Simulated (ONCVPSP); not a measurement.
PBE ONCV dataset for Li (Z = 3), scalar-relativistic all-electron reference.

The input file (ONCVPSP 4.0.1):

```
# ATOM AND REFERENCE CONFIGURATION
# atsym  z   nc   nv     iexc    psfile
  Li 3.00    0    2        4      upf
#
#   n    l    f
    1    0    2.00
    2    0    1.00
#
# PSEUDOPOTENTIAL AND OPTIMIZATION
# lmax
    2
#
#   l,   rc,      ep,       ncon, nbas, qcut
    0    1.05    0.00    5    8    9.90
    1    1.10    0.15    4    7    7.90
    2    0.90    0.27    5    8   12.40
#
# LOCAL POTENTIAL
# lloc, lpopt,  rc(5),   dvloc0
    4    1    0.75    0.00
#
# VANDERBILT-KLEINMAN-BYLANDER PROJECTORs
# l, nproj, debl
    0    2    3.60
    1    1    2.70
    2    2    2.40
#
# MODEL CORE CHARGE
# icmod, fcfact, rcfact
    0    0.00    0.00
#
# LOG DERIVATIVE ANALYSIS
# epsh1, epsh2, depsh
   -3.00    5.00    0.02
#
# OUTPUT GRID
# rlmax, drl
    6.00    0.01
#
# TEST CONFIGURATIONS
# ncnf
    4
# nvcnf
#   n    l    f
    2
    1    0    2.00
    2    0    0.00
#
    2
    1    0    2.00
    2    0    0.50
#
    3
    1    0    2.00
    2    0    0.00
    2    1    1.00
#
    2
    1    0    1.00
    2    0    1.00
#
```

Command:

```bash
oncvpsp.x < Li.dat > Li.out
```

The program printed (shortened: citation, most of the input echo, consistency checks and plot data are left out):

```
ONCVPSP  (Optimized Norm-Conservinng Vanderbilt PSeudopotential)
scalar-relativistic version 4.0.1

#   n    l    f        energy (Ha)
    1    0    2.00    -1.9056244E+00
    2    0    1.00    -1.0562447E-01

Reference configufation results
  iterations    24
  all-electron total energy (Ha)   -7.45219754D+00

Begin loop to  construct optimized pseudo wave functions
and semi-local pseudopoentials for all angular momenta

Calculating optimized projector #   1

 for l=   0

    Fraction of norm inside rc  0.898441
    Optimizing pswf for qcut=   9.91 a_B^-1,  ecut=  49.15 Ha
    Residual kinetic energy error=  4.70D-04 Ha

    Energy error per electron        Cutoff
         Ha          eV             Ha
         0.01000     0.27211       35.23
         0.00100     0.02721       45.25
         0.00010     0.00272      118.02
         0.00001     0.00027      151.69

Calculating optimized projector #   2

 for l=   0

    Fraction of norm inside rc  0.015668
    Optimizing pswf for qcut=   9.91 a_B^-1,  ecut=  49.15 Ha
    Residual kinetic energy error=  3.47D-05 Ha

    Energy error per electron        Cutoff
         Ha          eV             Ha
         0.01000     0.27211       17.77
         0.00100     0.02721       32.22
         0.00010     0.00272       44.00
         0.00001     0.00027       72.84

   Wellstate for l =  1  n =  2
     eigenvalue =   0.1500
     asymptotic potential =   0.6500
     half-point radius =  3.9113

Calculating optimized projector #   1

 for l=   1

    Fraction of norm inside rc  0.057674
    Optimizing pswf for qcut=   7.90 a_B^-1,  ecut=  31.17 Ha
    Residual kinetic energy error=  7.38D-06 Ha

    Energy error per electron        Cutoff
         Ha          eV             Ha
         0.01000     0.27211        4.75
         0.00100     0.02721       13.04
         0.00010     0.00272       23.36
         0.00001     0.00027       30.35

   Wellstate for l =  2  n =  3
     eigenvalue =   0.2700
     asymptotic potential =   0.7700
     half-point radius =  7.0204

   Wellstate for l =  2  n =  4
     eigenvalue =   2.6700
     asymptotic potential =   3.1700
     half-point radius =  2.9004

Calculating optimized projector #   1

 for l=   2

    Fraction of norm inside rc  0.000219
    Optimizing pswf for qcut=  12.42 a_B^-1,  ecut=  77.13 Ha
    Residual kinetic energy error=  1.84D-08 Ha

    Energy error per electron        Cutoff
         Ha          eV             Ha
         0.01000     0.27211        0.93
         0.00100     0.02721        1.75
         0.00010     0.00272        4.93
         0.00001     0.00027        9.88

Calculating optimized projector #   2

 for l=   2

    Fraction of norm inside rc  0.017237
    Optimizing pswf for qcut=  12.42 a_B^-1,  ecut=  77.13 Ha
    Residual kinetic energy error=  2.31D-07 Ha

    Energy error per electron        Cutoff
         Ha          eV             Ha
         0.01000     0.27211        6.70
         0.00100     0.02721       11.64
         0.00010     0.00272       26.26
         0.00001     0.00027       44.01

Construct Vanderbilt / Kleinmman-Bylander projectors

B matrix Hermiticity error, ll=   0
   1   2    3.4750E-05

  Orthonormal projector coefficients -6.8895E+00 -2.1258E+00

B matrix Hermiticity error, ll=   2
   1   2    6.7390E-07

  Orthonormal projector coefficients -7.0938E+00 -7.8466E-01

Pseudoatom total energy   -7.320885

Diagnostic tests using Vanderbilt-Kleinman-Bylander pseudopotentials
  1 or more projectors used as specified by nproj input data

   l    rcore       rmatch      e in        delta e   norm test  slope test

   0   1.0519859   1.0839265  -1.9056244  -0.0000004   1.0000582   1.0000554
   0   1.0519859   1.0839265  -0.1056245   0.0000009   1.0000206   1.0000191

   1   1.1035545   1.1370608   0.1500000   0.0000061   1.0000007   1.0000007

   2   0.9004558   0.9277956   0.2700000  -0.0003585   1.0000782   1.0000782
   2   0.9004558   0.9277956   2.6700000  -0.0004436   1.0001217   1.0001217

 Testing for bound ghosts
   n   l    E NL Schr. Eq   E Basis Diag.   E Cutoff

   1   0       -1.905625       -1.905227    237.28
   2   0       -0.105624        0.417958    237.28

   2   1       -0.040051        0.361364    124.56

 Testing for highly-localized positive-energy ghosts
       l    <radius>/rc     E Basis Diag.   E Cutoff

Test configuration 0

   n   l     f        eae           eps        diff
   1   0  2.0000   -1.90562444   -1.90562484   -4.04D-07
   2   0  1.0000   -0.10562447   -0.10562362    8.51D-07

    Total energies and differences
      AE_ref= -7.45219754D+00  AE_tst= -7.45219754D+00  dif=  0.00D+00
      PS_ref= -7.32088491D+00  PS_tst= -7.32088491D+00  dif=  1.87D-14
      PSP excitation error= -1.87D-14

Test configuration 1

   n   l     f        eae           eps        diff
   1   0  2.0000   -2.22019460   -2.21944839    7.46D-04

    Total energies and differences
      AE_ref= -7.45219754D+00  AE_tst= -7.25755689D+00  dif=  1.95D-01
      PS_ref= -7.32088491D+00  PS_tst= -7.12625393D+00  dif=  1.95D-01
      PSP excitation error=  9.67D-06

Test configuration 2

   n   l     f        eae           eps        diff
   1   0  2.0000   -2.04910014   -2.04881658    2.84D-04
   2   0  0.5000   -0.19634943   -0.19634118    8.24D-06

    Total energies and differences
      AE_ref= -7.45219754D+00  AE_tst= -7.37691231D+00  dif=  7.53D-02
      PS_ref= -7.32088491D+00  PS_tst= -7.24560126D+00  dif=  7.53D-02
      PSP excitation error=  1.59D-06

Test configuration 3

   n   l     f        eae           eps        diff
   1   0  2.0000   -1.96094573   -1.95999079    9.55D-04
   2   1  1.0000   -0.05746040   -0.05746013    2.66D-07

    Total energies and differences
      AE_ref= -7.45219754D+00  AE_tst= -7.38652277D+00  dif=  6.57D-02
      PS_ref= -7.32088491D+00  PS_tst= -7.25522251D+00  dif=  6.57D-02
      PSP excitation error=  1.24D-05

Test configuration 4

   n   l     f        eae           eps        diff
   1   0  1.0000   -3.15975617   -3.10718022    5.26D-02
   2   0  1.0000   -0.45571618   -0.45352512    2.19D-03

    Total energies and differences
      AE_ref= -7.45219754D+00  AE_tst= -4.93828910D+00  dif=  2.51D+00
      PS_ref= -7.32088491D+00  PS_tst= -4.82945480D+00  dif=  2.49D+00
      PSP excitation error=  2.25D-02
```

The run took about 2.6 s on one core of a shared server CPU.
